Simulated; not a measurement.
The numbers below are computed, except where a source is named.
Ionisation of the protactinium ion Pa+, [Rn] 5f2 7s2, to [Rn] 5f2 6d1 as the strength of local exchange is varied. Level of theory: scalar-relativistic Kohn-Sham, Slater X-alpha exchange (alpha = 2/3 is LDA exchange), no correlation, spin-unpolarised, spherical densities, finite nucleus; Fermi nuclear charge, rms radius 5.6995 fm (a radial shooting solver on a logarithmic mesh with Libxc functionals).

alpha,E(Pa+) (hartree),exchange (hartree),IE (eV),-e of the level emptied (eV),<r> of it (bohr)
0.59,-27116.3644,-387.8691,12.322,8.541 (7s),3.858
0.607,-27127.6293,-399.2119,12.377,8.641 (7s),3.844
0.638,-27148.1833,-419.9197,12.478,8.824 (7s),3.819
0.667,-27167.4254,-439.3195,12.572,8.998 (7s),3.795
0.983,-27377.9856,-652.4552,13.532,11.020 (7s),3.555

NIST Atomic Spectra Database: 11.9 +/- 0.4 eV (semi-empirical). The central value is not met in this range of alpha. Spin polarisation and multiplet splitting are left out, so open shells lie too high by an amount that depends on their filling. Spin-orbit splitting is averaged out at the scalar-relativistic level.

Beside tabulated values, note that spin-unpolarised runs miss the spin-polarisation part of the exchange energy of open shells, and scalar-relativistic runs lack spin-orbit coupling.

Timing: 10 timed runs behind this needed 0.21 to 0.23 s of wall time each (median 0.23 s), on one thread (processor not recorded).
